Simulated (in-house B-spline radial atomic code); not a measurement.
# Bk2+: [Rn] 5f9

All numbers are computed (Dirac-Kohn-Sham CAM-B3LYP, spherical fractional occupations, exact exchange averaged over the configuration; Fermi nucleus of rms radius 5.81532 fm) with a B-spline radial code for spherical atoms, not measured.

Z_r = [3n² - l(l+1)]/(2<r>); Z_e = n√(-2ε); the last column is Slater's effective charge. Values are occupation-weighted means over j. An effective charge above Z reflects the relativistic contraction of the inner shells.

```json
{"shell": "1s", "electrons": "2", "ε (eV)": "-131890", "<r> (bohr)": "0.0126", "Z_r": "119.01", "Z_e": "98.46", "Slater": "96.70"}
{"shell": "2s", "electrons": "2", "ε (eV)": "-25191", "<r> (bohr)": "0.05202", "Z_r": "115.33", "Z_e": "86.06", "Slater": "92.85"}
{"shell": "2p", "electrons": "6", "ε (eV)": "-21027", "<r> (bohr)": "0.04906", "Z_r": "101.91", "Z_e": "78.63", "Slater": "92.85"}
{"shell": "3s", "electrons": "2", "ε (eV)": "-6494.3", "<r> (bohr)": "0.1358", "Z_r": "99.44", "Z_e": "65.54", "Slater": "85.75"}
{"shell": "3p", "electrons": "6", "ε (eV)": "-5328.8", "<r> (bohr)": "0.1401", "Z_r": "89.21", "Z_e": "59.37", "Slater": "85.75"}
{"shell": "3d", "electrons": "10", "ε (eV)": "-4191.4", "<r> (bohr)": "0.1295", "Z_r": "81.09", "Z_e": "52.66", "Slater": "75.85"}
{"shell": "4s", "electrons": "2", "ε (eV)": "-1724.9", "<r> (bohr)": "0.2936", "Z_r": "81.74", "Z_e": "45.04", "Slater": "69.25"}
{"shell": "4p", "electrons": "6", "ε (eV)": "-1337.6", "<r> (bohr)": "0.316", "Z_r": "72.78", "Z_e": "39.66", "Slater": "69.25"}
{"shell": "4d", "electrons": "10", "ε (eV)": "-915.88", "<r> (bohr)": "0.3298", "Z_r": "63.67", "Z_e": "32.82", "Slater": "57.85"}
{"shell": "4f", "electrons": "14", "ε (eV)": "-511.33", "<r> (bohr)": "0.3219", "Z_r": "55.92", "Z_e": "24.52", "Slater": "46.45"}
{"shell": "5s", "electrons": "2", "ε (eV)": "-406.42", "<r> (bohr)": "0.6027", "Z_r": "62.22", "Z_e": "27.33", "Slater": "39.35"}
{"shell": "5p", "electrons": "6", "ε (eV)": "-281.2", "<r> (bohr)": "0.676", "Z_r": "54.00", "Z_e": "22.73", "Slater": "39.35"}
{"shell": "5d", "electrons": "10", "ε (eV)": "-140.64", "<r> (bohr)": "0.7921", "Z_r": "43.55", "Z_e": "16.08", "Slater": "25.85"}
{"shell": "6s", "electrons": "2", "ε (eV)": "-72.653", "<r> (bohr)": "1.34", "Z_r": "40.31", "Z_e": "13.86", "Slater": "11.60"}
{"shell": "6p", "electrons": "6", "ε (eV)": "-42.238", "<r> (bohr)": "1.663", "Z_r": "31.87", "Z_e": "10.57", "Slater": "11.60"}
{"shell": "5f", "electrons": "9", "ε (eV)": "-20.749", "<r> (bohr)": "1.225", "Z_r": "25.71", "Z_e": "6.17", "Slater": "16.20"}
```

The least bound orbital is 5f7/2 at -20.11 eV, while the most diffuse is 6p3/2 (<r> = 1.75 bohr against 1.244 bohr): energy order and size order differ.

Spin-orbit splittings of the orbital energies (j = l + 1/2 above j = l - 1/2 when positive): 2p 4998 eV, 3p 1170 eV, 3d 229.6 eV, 4p 313.8 eV, 4d 56.66 eV, 4f 15.38 eV, 5p 78.9 eV, 5d 11.81 eV, 6p 12.6 eV, 5f 1.488 eV.

For the 1s electron the small component carries 14.4 % of the norm, the zero-frequency Breit interaction raises the level by 616.5 eV, self-energy by 436.3 eV, and vacuum polarisation lowers it by 118 eV.

Cost: the run behind this took 26 s on one thread (processor not recorded).
